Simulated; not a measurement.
All-electron atom: Sm in [Xe] 4f6 6s2.

Calculated with a radial shooting solver on a logarithmic mesh with Libxc functionals: Dirac Kohn-Sham, PBE, spin-unpolarised, spherical densities, point nucleus; open shells are shared between the two j in proportion to 2j + 1.

Energy parts (eV):
part                      energy
total                 -283937.37
kinetic                307910.86
electron-nucleus      -695765.55
Hartree                110349.23
exchange-correlation    -6431.91

Orbitals (lengths in bohr, moments of r in powers of bohr; r(max) is where P^2 peaks; r(90%) holds 90 % of the orbital's charge):
| orbital | occ. | eigenvalue (eV) | r(90%) | r(max) |
|---|---|---|---|---|
| 1s1/2 | 2 | -46633.94 | 0.0411 | 0.01449 |
| 2s1/2 | 2 | -7616.726 | 0.150 | 0.08230 |
| 2p1/2 | 2 | -7219.018 | 0.133 | 0.06237 |
| 2p3/2 | 4 | -6616.147 | 0.142 | 0.06800 |
| 3s1/2 | 2 | -1668.783 | 0.374 | 0.2338 |
| 3p1/2 | 2 | -1497.769 | 0.367 | 0.2209 |
| 3p3/2 | 4 | -1375.691 | 0.385 | 0.2329 |
| 3d3/2 | 4 | -1079.369 | 0.357 | 0.1857 |
| 3d5/2 | 6 | -1052.857 | 0.362 | 0.1891 |
| 4s1/2 | 2 | -331.6013 | 0.832 | 0.5398 |
| 4p1/2 | 2 | -266.0486 | 0.863 | 0.5456 |
| 4p3/2 | 4 | -239.2544 | 0.905 | 0.5712 |
| 4d3/2 | 4 | -131.4549 | 1.000 | 0.5828 |
| 4d5/2 | 6 | -126.6685 | 1.02 | 0.5912 |
| 4f5/2 | 2.57143 | -2.7728 | 1.78 | 0.6107 |
| 4f7/2 | 3.42857 | -2.2328 | 1.83 | 0.6159 |
| 5s1/2 | 2 | -43.2032 | 2.04 | 1.262 |
| 5p1/2 | 2 | -25.7004 | 2.34 | 1.382 |
| 5p3/2 | 4 | -22.1773 | 2.49 | 1.458 |
| 6s1/2 | 2 | -3.5830 | 6.39 | 3.679 |

The highest occupied level is 4f7/2 at -2.233 eV. The density falls to 0.001 e/bohr^3 at r = 5.29 bohr.

Cost: the calculation behind this needed 0.18 s on one thread (processor not recorded).
